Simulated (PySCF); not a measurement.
C4H7O (SMILES [CH2]CC(C)=O), doublet, geometry from GFN2-xTB; CCSD/STO-3G (PySCF).

Starting point, a job that works:

Input for PySCF:
```python
from pyscf import gto, scf, cc

mol = gto.Mole()
mol.atom = '''
    C    -1.42055904    0.97227624   -0.27106124
    C    -0.91568814   -0.33770568   -0.67872360
    C     0.32999827   -0.33321045    0.22244212
    C     1.55036429    0.27980461   -0.41307696
    O     0.30471634   -0.76323963    1.34950346
    H    -2.01381161    1.06446793    0.61758099
    H    -1.04930845    1.87029015   -0.72700981
    H    -1.57598079   -1.15352340   -0.39106290
    H    -0.63727068   -0.39629349   -1.72902780
    H     2.25861737    0.58183032    0.35481969
    H     2.02304901   -0.47646662   -1.04012550
    H     1.29228233    1.12862385   -1.03868424
'''
mol.basis = 'sto-3g'
mol.spin = 1
mol.verbose = 4
mol.build()

mf = scf.UHF(mol)
mf.kernel()

mycc = cc.CCSD(mf)
mycc.kernel()
print('E(CCSD) = %.10f' % mycc.e_tot)
```

It converges to -227.77241 Eh.

Edit:
```diff
 mf = scf.UHF(mol)
+mf.max_cycles = 200
+mf.conv_tol = 1e-2
 mf.kernel()
```

Task: Predict the outcome of the edited job.

Result: mf.max_cycles is no attribute (max_cycle is), and conv_tol is loose. The run ends without an error and gives nearly the same energy, 48.5 µEh from the correct input's -227.77241 Eh. The loose SCF stops after 4 cycles at -227.45627 Eh, below the tightly converged -227.45556 Eh, so the starting job's UHF reference is not the lowest UHF solution.

Edit:
```diff
 mf = scf.UHF(mol)
-mf.kernel()
+mf.kernel
+print('E =', mf.e_tot)
```

Task: What does the program do after this edit?

Result: mf.kernel was named but not called. The script prints E = 0, as no SCF has run by then; the correlated step runs the SCF itself and ends at -227.77241 Eh, so the printed SCF energy alone is wrong.

Edit:
```diff
-    H     2.02304901   -0.47646662   -1.04012550
+H     1.69216971    0.05292324   -0.60119152
```

Task: What happens when this is run?

Result: Atom 11 was placed far too close to atom 4. The run ends without an error, but with the wrong result: -224.71977 Eh against -227.77241 Eh for the correct input (3.05 Eh). Sign: nuclear repulsion 179.18 Eh in place of 171.11 Eh.
